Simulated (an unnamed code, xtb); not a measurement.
One start relaxed at several levels (xtb for GFN2-xTB, else the unnamed code in def2-TZVP; the unnamed code runs restricted): C2H6GaN (intended: SMILES C=[C](N)[GaH2]), every atom displaced at random, sigma 0.10 A.

```xyz
10

C     -1.2284     0.0896     0.6122
C      0.0209    -0.1591     0.3273
N      0.9046    -1.1481     0.6776
Ga     0.8873     0.9451    -1.3589
H     -1.8806     0.7705     0.1783
H     -1.5608    -0.4478     1.3555
H      1.4576    -0.9232     1.3907
H      0.5514    -2.2358     0.6155
H     -0.3704     0.6439    -2.5857
H      1.2182     2.4649    -1.2124
```
Charge 0, spin multiplicity 1.

Bonds are judged by distance (1.2 times the sum of covalent radii, 1.32 for bridging hydrogen, 1.5 where pieces are held stiffly; atoms across a flat four-ring of two O, N, S or halogen bridges, and doubly bridged s-block atoms, are not joined).

| level | first stationary point | lowering from it (kcal/mol) | final structure | point group | C–C bonds (Å) | C–Ga bonds (Å) | C–N bonds (Å) | lowest mode (cm⁻¹) | rough cost (core-s, shared machine) |
|---|---|---|---|---|---|---|---|---|---|
| GFN2-xTB | minimum | 0.0 | same bonds | C1 | 1.335 | 2.006 | 1.391 | 95 | - |
| PBE | minimum | 0.0 | same bonds | C1 | 1.357 | 1.970 | 1.388 | 141 | 400 |
| PBE0 | minimum | 0.0 | same bonds | C1 | 1.345 | 1.960 | 1.381 | 146 | 500 |

The multiplicity was held at 1; other spin states were not compared, and one may lie lower.
